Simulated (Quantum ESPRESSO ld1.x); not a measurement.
ld1.x (Quantum ESPRESSO 7.5) input

```
 &input
    atom='Cr',
    iswitch=1,
    rel=1,
    dft='SL1-NOC',
    config='[Ar] 3d2 4s0 4p0',
    verbosity='high',
    prefix='ld1',
    max_out_wfc=37,
    file_charge='ld1.rho',
 /
```

Command: `OMP_NUM_THREADS=1 ld1.x < ld1.in > ld1.out`

Output (excerpt):

```
     Program LD1 v.7.5 starts

     --------------------------- All-electron run ----------------------------

     scalar relativistic calculation

     atomic number is 24.00
     dft =SL1-NOC   lsd =0 sic =0 latt =0  beta=0.20 tr2=1.0E-14
     Exchange-correlation= SL1-NOC
                           (   2   0   0   0   0   0   0)
     mesh =1973 r(mesh) =  99.28020 a.u. xmin = -8.00 dx = 0.00800
     1 Ry =  13.60569312 eV, c = 137.03599908

     n l     nl                  e(Ry)          e(Ha)          e(eV)
     1 0     1S 1( 2.00)    -442.880270413    -221.440135206  -6025.6930495
     2 0     2S 1( 2.00)     -55.595271511     -27.797635755   -756.4122033
     2 1     2P 1( 6.00)     -47.969350617     -23.984675308   -652.6562638
     3 0     3S 1( 2.00)     -10.449029100      -5.224514550   -142.1662834
     3 1     3P 1( 6.00)      -8.282148670      -4.141074335   -112.6843732
     3 2     3D 1( 2.00)      -4.837092240      -2.418546120    -65.8119926
     4 0     4S 1( 0.00)      -3.113094137      -1.556547068    -42.3558035
     4 1     4P 1( 0.00)      -2.536014114      -1.268007057    -34.5042298

     final scf error:  1.5E-15 reached in  28 iterations

     Etot =   -2129.120104 Ry,   -1064.560052 Ha,  -28968.154756 eV

     Ekin =    2152.610109 Ry,    1076.305055 Ha,   29287.752558 eV
     Encl =   -4958.506537 Ry,   -2479.253269 Ha,  -67463.918293 eV
     Eh   =     807.743511 Ry,     403.871755 Ha,   10989.910326 eV
     Exc  =    -130.967186 Ry,     -65.483593 Ha,   -1781.899348 eV
```

Run on one thread of a shared host, so times are rough (Intel(R) Xeon(R) Processor @ 2.60GHz): 0.35 s of CPU time, 1.3 s wall, 28 iterations on 1973 mesh points.
